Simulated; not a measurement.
At50+, configuration [Ar] 3d10 4s2 4p5. All-electron calculation, Dirac Kohn-Sham, PBE, spin-unpolarised, spherical densities, finite nucleus; open shells fill j = l - 1/2 first; Fermi nuclear charge, rms radius 5.5391 fm. Program: a radial shooting solver on a logarithmic mesh with Libxc functionals.

Radial electron density D(r) = 4 pi r^2 rho(r):

r (bohr)   D(r) (e/bohr)
0.0007532          10.15
0.0008493          12.07
0.0009576          14.32
0.00108            16.95
0.001208           19.79
0.001362           23.29
0.001535           27.31
0.001731           31.90
0.001952           37.10
0.0022             42.93
0.002481           49.42
0.002797           56.53
0.003154           64.23
0.003556           72.42
0.003977           80.38
0.004485           89.04
0.005056           97.60
0.005701           105.7
0.006428           113.0
0.007247           119.2
0.008171           123.7
0.009213           126.4
0.01039            127.0
0.01171            125.7
0.01321            122.8
0.01477            119.2
0.01665            115.4
0.01878            112.7
0.02117            112.4
0.02387            115.4
0.02691            122.0
0.03035            131.6
0.03421            142.5
0.03858            152.4
0.04349            158.3
0.04865            158.4
0.05485            152.2
0.06185            141.1
0.06973            128.9
0.07862            120.3
0.08864            119.1
0.09995            125.6
0.1127             135.7
0.1271             142.5
0.1433             139.1
0.1615             123.2
0.1807             100.1
0.2037             74.09
0.2297             54.14
0.259              43.24
0.292              38.61
0.3292             34.79
0.3712             28.23
0.4185             19.29
0.4718             10.73
0.532              4.759
0.595              1.782
0.6709            0.4778
0.7564           0.09486
0.8529           0.01350
0.9616          0.001329

D(r) has 3 maxima, at r = 0.0101, 0.0460, 0.130 bohr, and minima at 0.0202, 0.0852 bohr, inside which lie 2.04, 10.95 electrons.

Time and hardware: the calculation behind this took 0.08 s of wall time on one thread (processor not recorded).
